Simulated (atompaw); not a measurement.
Cutoff test, Sc (Z = 21), PAW (atompaw)

- Element: Sc
- Generator: atompaw 4.2.0.5
- Type: PAW
- Functional: PBE
- Relativity: scalar-relativistic
- Frozen core: [Ne]
- Valence charge: 11
- Reference configuration: 3s2 3p6 3d1 4s2 4p0
- Partial waves: 3s (bound): rc 1.15 bohr; 4s (bound): rc 1.45 bohr; 3p (bound): rc 1.95 bohr; 4p (bound, empty): rc 2.30 bohr; 3d (bound): rc 2.20 bohr; 3d channel at 0.85 Ry: rc 2.30 bohr
- Local potential: bessel scheme, radius 2.05 bohr
- Core correction: smooth core density matched at 2.20 bohr
- Augmentation charge: sinc compensation charge, radius 1.80 bohr; PAW radius 2.30 bohr; waves and projectors: custom polynom vanderbiltortho

The pseudo-atom Hamiltonian at the reference potential is diagonalised in spherical Bessel functions j_l(qr) that vanish at 20 bohr, with q² up to the cutoff. All-electron valence levels (Ry): 3s -4.0453, 4s -0.3075, 3p -2.4714, 4p -0.1078, 3d -0.2376.

Question: How do the lowest levels (Ry) of each channel move with the cutoff, and are there ghosts?

Answer:

```
cutoff (Ry)     s #1     s #2     p #1     p #2    p #3     d #1    f #1    f #2  Σ f·Δε (mRy)
          8  -3.9335  -0.2886  -1.7573  -0.0983  0.0447   0.0081  0.1006  0.2154        4791.2
         12  -3.9925  -0.3038  -2.3770  -0.1074  0.0424  -0.1904  0.1006  0.2154         726.2
         21  -4.0048  -0.3074  -2.4700  -0.1078  0.0423  -0.2368  0.1006  0.2154          90.1
         30  -4.0293  -0.3074  -2.4707  -0.1078  0.0423  -0.2372  0.1006  0.2154          36.3
         40  -4.0432  -0.3075  -2.4713  -0.1078  0.0423  -0.2376  0.1006  0.2154           4.7
         50  -4.0448  -0.3075  -2.4713  -0.1078  0.0423  -0.2376  0.1006  0.2154           1.4
         70  -4.0450  -0.3075  -2.4714  -0.1078  0.0423  -0.2376  0.1006  0.2154           0.7
         90  -4.0452  -0.3075  -2.4714  -0.1078  0.0423  -0.2377  0.1006  0.2154           0.1
        400  -4.0453  -0.3075  -2.4714  -0.1078  0.0423  -0.2377  0.1006  0.2154           0.0
```

Result: no extra level below or beside the all-electron valence levels (s, p, d, f tested); 10 mRy is reached at 40 Ry and 1 mRy at 70 Ry.

Time and hardware: the atompaw run behind this took 28 s of wall time on one thread (processor not recorded).
